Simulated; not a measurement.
Intended: water (H2O), singlet, at a GFN2-xTB geometry, HF/6-31G* in the program.

Input for the program:
Input:
```yaml
crystal:
  periodic: [false, false, false]
  atoms:
    - {symbol: O, position_ang: [0.00956971, 0.00206403, 0.11338892]}
    - {symbol: H, position_ang: [-0.05579359, 0.76362201, -0.46612807]}
    - {symbol: H, position_ang: [-0.02076411, -0.78013425, -0.44098332]}
basis:
  gaussian:
    orbitals: 6-31G*
hamiltonian:
  xc: hf
scf:
  occupations: {method: fixed}
```

Output, abridged:

```
Error: invalid value for `basis.gaussian`: such a run doesn't read scf.occupations; remove what it names
```

Problem. Diagnose this run.

Solution. A plane-wave key was typed in a Gaussian-basis run. The program stops before any SCF cycle: `Error: invalid value for 'basis.gaussian': such a run doesn't read scf.occupations; remove what it names`. Mend: drop it.
```diff
   xc: hf
-scf:
-  occupations: {method: fixed}
```
The mended run converges to -76.01033 Eh.
